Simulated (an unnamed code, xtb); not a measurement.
One start relaxed at several levels (xtb for GFN2-xTB, else the unnamed code in def2-TZVP with def2 ECPs; correlated levels with the program's default frozen cores; the unnamed code runs restricted): SnH4, start shape: square planar.

```xyz
5

Sn     0.0000     0.0000     0.0000
H     -0.0934     1.3019    -1.1950
H     -1.6804     0.3049     0.4635
H      0.0934    -1.3019     1.1950
H      1.6804    -0.3049    -0.4635
```
Charge 0, spin multiplicity 1.

The start has about D4h symmetry, which a relaxation tends to keep; saddle points are then followed down their imaginary modes, and whether a run stops on one can hang on numerical noise. Bonds are judged by distance (1.2 times the sum of covalent radii, 1.32 for bridging hydrogen, 1.5 where pieces are held stiffly; atoms across a flat four-ring of two O, N, S or halogen bridges, and doubly bridged s-block atoms, are not joined).

```tsv
level	first stationary point	lowering from it (kcal/mol)	final structure	point group	Sn–H bonds (Å)	lowest mode (cm⁻¹)	rough cost (core-s, shared machine)
GFN2-xTB	first-order saddle, 512i cm⁻¹	36.8	same bonds, tetrahedral	Td	1.639	675	-
HF	first-order saddle, 1652i cm⁻¹	79.7	same bonds, tetrahedral	Td	1.706	758	50
MP2	first-order saddle, 2060i cm⁻¹	84.5	same bonds, tetrahedral	Td	1.685	709	70
CCSD(T)	?	?	same bonds, tetrahedral	Td	?	?	500
```

Problem. Estimate the withheld CCSD(T) entries.

Solution. 
- CCSD(T), first stationary point: first-order saddle, 2390i cm⁻¹
- CCSD(T), lowering from it (kcal/mol): 81.2
- CCSD(T), Sn–H bonds (Å): 1.697
- CCSD(T), lowest mode (cm⁻¹): 692

GFN2-xTB: Another start of this set ends 0.70 kcal/mol lower at this level (H2Sn + H2, closest contact H···H 2.61 Å; Cs).
CCSD(T): Frozen orbitals beyond the core potentials: 4.
